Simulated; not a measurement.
**A family of molecules: the HOMO–LUMO gap**

One atom is swapped for its congeners: CH3BF2O `COB(F)F`; CH3AlF2O `C[O][Al]([F])[F]`; CH3F2GaO `C[O][Ga]([F])[F]`. All are singlets with charge 0.

Shapes, held fixed at every level: PBE0-D4/def2-TZVP. Programs: an electronic-structure code. Values in eV.

```csv
level,CH3BF2O,CH3F2GaO
PBE-D4/def2-TZVPP,7.76,4.49
r2SCAN-D4/def2-TZVPP,8.79,5.14
B3LYP-D4/def2-TZVPP,9.58,6.44
PBE0-D4/def2-TZVPP,10.19,7.07
r2SCAN0-D4/def2-TZVPP,10.88,7.50
wB97M-V/def2-TZVPP,13.84,11.41
wB97X-V/def2-TZVPP,14.46,11.71
```

Problem. Estimate the column for CH3AlF2O from its neighbours.

Solution. The mean of the neighbours at wB97X-V/def2-TZVPP is 13.09 eV, against 12.26 from the run: the member lies nearer Ga. All rows: PBE-D4/def2-TZVPP 5.31; r2SCAN-D4/def2-TZVPP 6.14; B3LYP-D4/def2-TZVPP 7.19; PBE0-D4/def2-TZVPP 7.77; r2SCAN0-D4/def2-TZVPP 8.31; wB97M-V/def2-TZVPP 11.81; wB97X-V/def2-TZVPP 12.26 eV. At wB97X-V/def2-TZVPP the HOMO–LUMO gap falls at every step, from 14.46 to 11.71 eV. Every level shows the same order. Relativity is left out for Ga unless named. Orbital gaps aren't excitation energies, and the LUMO depends on the basis.

Timing: 21 timed runs behind this (inputs of 8 atoms) needed 2.3 to 22 s of wall time each (median 7 s), on 2 to 4 threads (processor not recorded). Of these: PBE-D4/def2-TZVPP single point (3 runs), 2.3 to 7 s each; wB97M-V/def2-TZVPP single point (3 runs), 9.5 to 22 s each. Each time covers all that its run computed. The program was a development build.
